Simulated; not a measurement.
Species: Ru III. Configuration: [Kr] 4d5 5p1 (not the ground configuration). Method: scalar-relativistic Kohn-Sham, PBE, spin-polarised, spherical densities, point nucleus; open shells are filled with parallel spins first (spin-orbit coupling, left out, can overturn this in heavy ions); computed with a radial shooting solver on a logarithmic mesh with Libxc functionals.

Normalised radial functions P(r) = r R(r), r in bohr:

| r | 3d down | 4d down |
|---|---|---|
| 0.004175 | 0.0002 | 0.0001 |
| 0.005568 | 0.0004 | 0.0001 |
| 0.007426 | 0.0009 | 0.0003 |
| 0.009905 | 0.0019 | 0.0006 |
| 0.01321 | 0.0043 | 0.0014 |
| 0.01762 | 0.0094 | 0.0031 |
| 0.0235 | 0.0203 | 0.0067 |
| 0.03134 | 0.0427 | 0.0141 |
| 0.04181 | 0.0871 | 0.0288 |
| 0.05576 | 0.1703 | 0.0561 |
| 0.07437 | 0.3154 | 0.1035 |
| 0.09919 | 0.5450 | 0.1773 |
| 0.1323 | 0.8634 | 0.2761 |
| 0.1764 | 1.2279 | 0.3790 |
| 0.2353 | 1.5319 | 0.4372 |
| 0.3139 | 1.6311 | 0.3818 |
| 0.4186 | 1.4355 | 0.1624 |
| 0.5584 | 1.0051 | -0.1997 |
| 0.7447 | 0.5328 | -0.5892 |
| 0.9933 | 0.2004 | -0.8442 |
| 1.325 | 0.0488 | -0.8602 |
| 1.767 | 0.0068 | -0.6778 |
| 2.357 | 0.0005 | -0.4203 |
| 3.143 | 0.0000 | -0.1935 |
| 4.192 | 0.0000 | -0.0608 |
| 5.592 | 0.0000 | -0.0119 |
| 7.458 | 0.0000 | -0.0013 |
| 9.947 | 0.0000 | -0.0001 |

3d down: eigenvalue -298.77 eV, 0 radial nodes, <r> = 0.384 bohr, 90 % of the charge inside 0.611 bohr. 4d down (empty): eigenvalue -25.851 eV, 1 radial node at r = 0.481 bohr, <r> = 1.47 bohr, 90 % of the charge inside 2.30 bohr.

Timing: the calculation behind this took 0.19 s on one thread of Arm Neoverse V2. The host was shared with other jobs, which can slow a run.
